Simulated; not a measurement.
`C[CH](C)[Zn][Cl]` + `B1C[SiH2]1` → `CC1B[SiH2]1` + `C[CH2][Zn][Cl]`  (formal exchange of groups at a C–C bond)

Gas-phase electronic energies from the program, PBE0-D4/def2-TZVP geometries. CCSD(T)/CBS is the MP2 limit (def2-TZVPP, def2-QZVPP) plus CCSD(T) − MP2 in def2-TZVPP, frozen cores. Scalar relativity is left out up to krypton. Each species was taken in one conformer, which may not be the lowest.

`C[CH](C)[Zn][Cl]`:

Cartesian coordinates in Å:
```
C 0.471 -0.769 1.080
C -0.381 0.102 0.163
C 0.410 1.296 -0.360
Zn -1.189 -0.931 -1.286
Cl -2.063 -2.049 -2.853
H -0.094 -1.595 1.519
H 1.327 -1.200 0.553
H 0.875 -0.172 1.907
H -1.233 0.480 0.741
H -0.200 1.971 -0.967
H 1.262 0.985 -0.971
H 0.814 1.883 0.474
```

`B1C[SiH2]1`:

```xyz
8

B    -0.503   -0.043    1.065
C    -0.727    0.583   -0.264
Si    0.991   -0.478   -0.031
H    -1.240   -0.582    1.824
H    -0.098    1.374   -0.681
H    -1.669    0.513   -0.805
H     2.011    0.471   -0.529
H     1.235   -1.839   -0.578
```

`CC1B[SiH2]1`:

```xyz
11

C     0.703    1.403    0.191
C     0.276   -0.031    0.373
B    -1.057   -0.492    0.828
Si   -0.642   -1.585   -0.664
H     1.343    1.715    1.022
H     1.276    1.542   -0.730
H    -0.157    2.073    0.161
H     1.131   -0.718    0.367
H    -2.006    0.119    1.201
H     0.481   -2.544   -0.776
H    -1.347   -1.482   -1.972
```

`C[CH2][Zn][Cl]`:

Cartesian coordinates in Å:
```
C -0.645 -0.978 0.170
C 0.635 -0.155 0.056
Zn 0.373 1.728 -0.330
Cl 0.085 3.777 -0.752
H -0.421 -2.028 0.388
H -1.228 -0.960 -0.754
H -1.296 -0.616 0.969
H 1.214 -0.213 0.983
H 1.282 -0.555 -0.730
```

| species | CCSD(T)/CBS(def2) energy (Eh) |
| --- | --- |
| `C[CH](C)[Zn][Cl]` | -2356.58747 |
| `B1C[SiH2]1` | -354.85519 |
| `CC1B[SiH2]1` | -394.11648 |
| `C[CH2][Zn][Cl]` | -2317.32947 |

Question: Work out ΔE.

Answer: ΔE = (-394.11648) + (-2317.32947) − (-2356.58747) − (-354.85519) = -0.00329 Eh = -8.6 kJ/mol.

Largest T1 diagnostic among the species: 0.014.

Leaving LDA and LC-ωPBE aside and taking each functional with its dispersion term where it has one, the values, not all of them listed here, spread over 3.5 kJ/mol, from PBE-D4 to ωB97X-V. LDA lies +3.1 kJ/mol from PBE without D4.

Wall times of runs on species here (8 to 12 atoms): PBE-D4/def2-TZVPP single point (4 runs), 1.6 to 4.1 s each on 2 to 4 threads; LC-wPBE/def2-TZVPP single point (4 runs), 1.8 to 4.2 s each on 2 to 4 threads; wB97X-V/def2-TZVPP single point (4 runs), 5.5 to 13 s each on 2 to 4 threads; PBE0-D4/def2-TZVP relaxation (4 runs), 12 to 45 s each on 2 to 4 threads; PBE0-D4/def2-TZVP vibrational analysis (4 runs), 48 s to 3.4 min each on 2 to 4 threads; CCSD(T)/def2-TZVPP single point (2 runs), 19 s to 8.8 min each on 2 threads. They ran on various Arm Neoverse and Intel Xeon processors. The hosts were shared, and the program was a development build.
